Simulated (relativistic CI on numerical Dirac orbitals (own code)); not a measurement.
## Slater and spin-orbit integrals, Fm³²⁺

Calculated at this level of theory: Dirac-Coulomb-Breit CI, orbitals from a KLI potential per configuration, model QED (radiative potential, 1s self-energy scaled to tabulated hydrogen-like ionisation energies), unscaled Slater integrals (own radial code, finite nucleus).

Slater integrals F^k, G^k are unscaled and averaged over j, outside the closed core [Kr] 4d10 4f14; ζ comes from projecting the Hamiltonian with its Breit term on Σ l·s of the shell.

- 5s²5p⁵5d: ζ(5p) = 633160, F^2(5p,5d) = 169400, G^1(5p,5d) = 209860, G^3(5p,5d) = 134380, ζ(5d) = 66122 cm⁻¹; <r>(5p) = 0.583, <r^2>(5p) = 0.3807, <r>(5d) = 0.632, <r^2>(5d) = 0.4489 (bohr units).
- 5s5p⁶5d: G^2(5s,5d) = 155470, ζ(5d) = 66071 cm⁻¹; <r>(5s) = 0.5354, <r^2>(5s) = 0.3197, <r>(5d) = 0.6318, <r^2>(5d) = 0.4487 (bohr units).
- 5s²5p⁵5f: ζ(5p) = 634260, F^2(5p,5f) = 158960, G^2(5p,5f) = 147260, G^4(5p,5f) = 103170, ζ(5f) = 11437 cm⁻¹; <r>(5p) = 0.5829, <r^2>(5p) = 0.3806, <r>(5f) = 0.673, <r^2>(5f) = 0.5135 (bohr units).

Averages of the first 10 configurations, taken without configuration mixing, which lowers the lowest level and can move excited configurations by several eV; other configurations of the list can lie among them:

| Configuration | Parity | States | Average energy above the lowest level (eV) |
| --- | --- | --- | --- |
| 5s²5p⁶ | even | 1 | 0.1 |
| 5s²5p⁵5d | odd | 60 | 180.1 |
| 5s5p⁶5d | even | 20 | 351.7 |
| 5s²5p⁵5f | even | 84 | 354.3 |
| 5s²5p⁵5g | odd | 108 | 507.3 |
| 5s5p⁶5f | odd | 28 | 526.3 |
| 5s²5p⁵6s | odd | 12 | 388.8 |
| 5s5p⁶5g | even | 36 | 679.6 |
| 5p⁶5d² | even | 45 | 707.2 |
| 5p⁵5d³ | odd | 720 | 885.4 |

Time and hardware: the calculation behind this took 2.2 s of wall time on one thread of Arm Neoverse N1. The host was shared with other jobs, which can slow a run.
